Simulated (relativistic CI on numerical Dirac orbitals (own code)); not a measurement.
**One change at a time: No⁷³⁺**

Base calculation: Dirac-Coulomb-Breit CI, orbitals from a KLI potential per configuration, QED by a radiative potential, unscaled Slater integrals.

Configurations in the expansion (outside the closed core [Ar]): 3d¹⁰4s, 3d¹⁰4p, 3d¹⁰4d, 3d¹⁰4f, 3d¹⁰5s, 3d¹⁰5p, 3d¹⁰5d, 3d¹⁰5f, 3d¹⁰5g, 3d⁹4p², 3d⁹4s², 3d⁸4s4p², 3d¹⁰6s, 3d⁹4p4d, 3d¹⁰6p, 3d⁹4s4p, 3d¹⁰6d, 3d⁹4p4f, 3d⁸4s4d², 3d¹⁰6f, 3d⁹4d², 3d⁸4s4f², 3d⁹4d4f, 3d¹⁰7s, 3d⁹4s4d, 3d⁹4f², 3d⁹4s4f, 3d¹⁰8s, 3d⁸4s²4p, 3d⁹4s5s, 3d⁸4s²4d, 3d⁹4s5p, 3d⁸4s²4f, 3d⁸4s4p4d, 3d⁹4s5d, 3d⁹4s5f. Levels of other configurations are missing.

Variants: (1) P86 correlation estimate; (2) QED terms removed; (3) configuration mixing switched off. Shifts of the energy above 3d¹⁰4s ²S1/2, in eV, for the lowest level and the first level of each name with at least 55 % of one term (blank where a level changes its place among those of its configuration and J or its character, or is not in the variant):

```csv
Level,Base,Δ(1),Δ(2),Δ(3)
3d¹⁰4s ²S1/2,0.00,0.00,0.00,0.00
3d¹⁰4p ²P°1/2,179.71,+0.08,+4.59,-1.96
3d¹⁰4p ²P°3/2,750.27,+0.08,+4.56,-2.27
3d¹⁰4d ²D3/2,998.46,+0.22,+5.85,-2.40
3d¹⁰4d ²D5/2,1109.54,+0.22,+5.62,-2.54
3d¹⁰4f ²F°5/2,1365.35,-0.44,+5.90,-2.74
3d¹⁰4f ²F°7/2,1400.09,-0.44,+5.78,-2.81
3d¹⁰5s ²S1/2,2472.73,-0.11,+3.00,-2.98
3d¹⁰5p ²P°1/2,2559.85,-0.06,+5.17,-3.03
3d¹⁰5p ²P°3/2,2832.19,-0.06,+5.14,-2.92
3d¹⁰5d ²D3/2,2952.50,0.00,+5.76,-2.97
3d¹⁰5d ²D5/2,3007.32,0.00,+5.65,-3.00
3d¹⁰5f ²F°5/2,3122.34,-0.36,+5.79,-3.09
3d¹⁰5f ²F°7/2,3141.54,-0.36,+5.73,-3.09
```

At this charge energies of transitions that change n are usually good to better than 1 %, and those within a shell (Δn = 0) to a few per cent.

Ionisation energy from the two ground configurations alone: base 6208.5 eV; QED terms removed 6214.29 eV. The NIST ASD value (theoretical) is 6210 eV.

LS names give the leading component of a level, which can be under half, so a name can repeat, a term be missing and a line seem to break the LS rules.

Time and hardware: 4 timed runs behind this took 2.7 to 4.6 s of wall time each, on one thread (processor not recorded).
